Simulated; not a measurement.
Results of a calculation; reference values are marked as such.
The hassium ion Hs2+, configuration [Rn] 5f14 6d(up 4.5, down 0.5) 7s(up 0.5, down 0.5) (fractional occupations, a model configuration). Code: a radial shooting solver on a logarithmic mesh with Libxc functionals. Model: scalar-relativistic Kohn-Sham, PBE, spin-polarised, spherical densities, point nucleus.

Unscreened Slater integrals over Kohn-Sham orbitals (cm^-1). They are taken over the spin-up orbitals.

F0(6d,6d): 105540
F2(6d,6d): 56398
F4(6d,6d): 37730
F0(6d,7s): 89103
G2(6d,7s): 33036
F0(6d,5f): 131920
F2(6d,5f): 38925
F4(6d,5f): 19368
G1(6d,5f): 14628
G3(6d,5f): 12600
G5(6d,5f): 9998.0
F0(7s,7s): 80355
F0(7s,5f): 101890
G3(7s,5f): 4979.0
F0(5f,5f): 247120
F2(5f,5f): 125100
F4(5f,5f): 82956
F6(5f,5f): 61454

Derived for the open shells (J is the average intra-shell exchange parameter used in DFT+U). 6d: Racah B = F2/49 - 5 F4/441 = 723.2 cm^-1, C = 35 F4/441 = 2994 cm^-1, C/B = 4.14, F4/F2 = 0.669, J = (F2 + F4)/14 = 6723 cm^-1.

Cost: the run behind this took 0.42 s on one thread (processor not recorded).
